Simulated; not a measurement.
Reactions of `[SiH3][SnH2][Cl]`.

Isolated molecules relaxed with PBE0-D4/def2-TZVP; ΔE leaves out vibrations. CCSD(T)/CBS adds triple-zeta CCSD(T) − MP2 to the extrapolated MP2 energy (def2 sets, frozen cores). This one scheme is used for every species. Functionals use def2-TZVPP. def2 core potentials past Kr. For Br, Ga, Se, Sn outer-core shells are correlated without core-valence functions, which leaves a few kJ/mol of doubt a bond. Scalar relativity is left out up to krypton. One conformer a species, not always the lowest.

```tsv
reaction	CCSD(T)/CBS(def2) (kcal/mol)
`[SiH3][SnH2][Cl]` + `CC(C)C#N` → `N#[C][SnH2][Cl]` + `CC(C)[SiH3]`	?
`[SiH3][SnH2][Cl]` + `CCl` → `[SiH3][SnH2][CH2]Cl` + HCl	27.5
`[SiH3][SnH2][Cl]` + CH₃SH → `C[S][SnH2][Cl]` + SiH₄	-8.7
`[SiH3][SnH2][Cl]` + `C[O][AlH][CH2]F` → `F[CH2][SnH2][SiH3]` + `C[O][AlH][Cl]`	-15.7
`[SiH3][SnH2][Cl]` + `[OH][Ga]([F])[F]` → `[F][Ga]([F])[O][SiH3]` + `[Cl][SnH3]`	?
`[SiH3][SnH2][Cl]` + `CO[SiH](O)Br` → `CO[SiH](Br)O[SiH3]` + `[Cl][SnH3]`	-16.9
`[SiH3][SnH2][Cl]` + `CN[SiH2]CCl` → `C[NH][SnH2][SiH3]` + `ClC[SiH2]Cl`	14.1
`[SiH3][SnH2][Cl]` + `N[SiH2][SeH]` → `[SiH3]N[SiH2][SeH]` + `[Cl][SnH3]`	-5.0
`[SiH3][SnH2][Cl]` + `O=C=[N][Ga]([Cl])[Cl]` → `O=C=[N][SnH2][Cl]` + `[SiH3][Ga]([Cl])[Cl]`	?
`[SiH3][SnH2][Cl]` + H₂Se → `[Cl][SnH2][SeH]` + SiH₄	-12.9
```

(1) Fill in the missing values. (Estimate.)

Largest T1 diagnostic: 0.015, for `O=C=[N][SnH2][Cl]`.

Answers

(1) The program gave: `[SiH3][SnH2][Cl]` + `CC(C)C#N` → `N#[C][SnH2][Cl]` + `CC(C)[SiH3]`: +5.2 kcal/mol; `[SiH3][SnH2][Cl]` + `[OH][Ga]([F])[F]` → `[F][Ga]([F])[O][SiH3]` + `[Cl][SnH3]`: -14.9 kcal/mol; `[SiH3][SnH2][Cl]` + `O=C=[N][Ga]([Cl])[Cl]` → `O=C=[N][SnH2][Cl]` + `[SiH3][Ga]([Cl])[Cl]`: +4.5 kcal/mol.

Wall times of runs on species here (2 to 14 atoms): PBE0-D4/def2-TZVPP single point (28 runs), 0.2 to 7.5 s each on 2 to 4 threads, plus one NVIDIA H100 GPU for one of the runs; PBE0-D4/def2-TZVP vibrational analysis (20 runs), 1.5 s to 5.9 min each on 2 to 4 threads, plus one NVIDIA H100 GPU for one of the runs. They ran on various AMD EPYC, Arm Neoverse and Intel Xeon processors (where recorded). Some hosts and some GPUs were shared, so the times are rough. The program was a development build.
